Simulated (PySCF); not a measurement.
Isomers of [C3H8B]- and their computed core-level spectra.

Method used: PySCF, delta-SCF UKS SCAN, pcX-2 on the ionised atom, pcseg-1 elsewhere, spin-free X2C. Geometries: PBE0-D3(BJ)/def2-SVP; isolated species, one conformer each.

Line lists (1s up to Mg, 2p3/2 beyond; areas count atoms within a level, one atom standing for each set equivalent by bonding):
1. B 1s: 187.72 eV; C 1s: 284.44 (area 1), 284.47 (area 1), 284.72 (area 1) eV
2. B 1s: 187.65 eV; C 1s: 284.68 (area 1), 285.27 (area 1), 285.81 (area 1) eV
3. B 1s: 187.61 eV; C 1s: 284.24 (area 1), 284.77 (area 1), 286.08 (area 1) eV
4. B 1s: 187.57 eV; C 1s: 284.25 (area 1), 284.75 (area 1), 286.61 (area 1) eV

Structures:
A. `C=C[BH2-]C`
B. `[BH3-]/C=C\C`
C. `[BH3-]CC=C`
D. `[BH3-]/C=C/C`

Q: Which list belongs to which compound?

A: 
- 1 = A: another candidate has the same counts of sites, so positions decide. B 1s: 187.72 four-coordinate boron; C 1s: 284.44 sp3 carbon bound to boron, 284.47 alkene CH carbon, 284.72 terminal =CH2 carbon.
- 2 = C: another candidate has the same counts of sites, so positions decide. B 1s: 187.65 four-coordinate boron; C 1s: 284.68 sp3 carbon bound to boron, 285.27 terminal =CH2 carbon, 285.81 alkene CH carbon.
- 3 = B: another candidate has the same counts of sites, so positions decide. B 1s: 187.61 four-coordinate boron; C 1s: 284.24 alkene CH carbon, 284.77 alkene CH carbon, 286.08 allylic carbon.
- 4 = D: another candidate has the same counts of sites, so positions decide. B 1s: 187.57 four-coordinate boron; C 1s: 284.25 alkene CH carbon, 284.75 alkene CH carbon, 286.61 allylic carbon.

4 of these hole states are spin-contaminated (⟨S²⟩ up to 0.88, against 0.75; counted from 0.85) and less certain.

Run times: 4 timed runs behind this (inputs of 12 atoms) needed 18 to 30 s of wall time each, on one thread (processor not recorded).
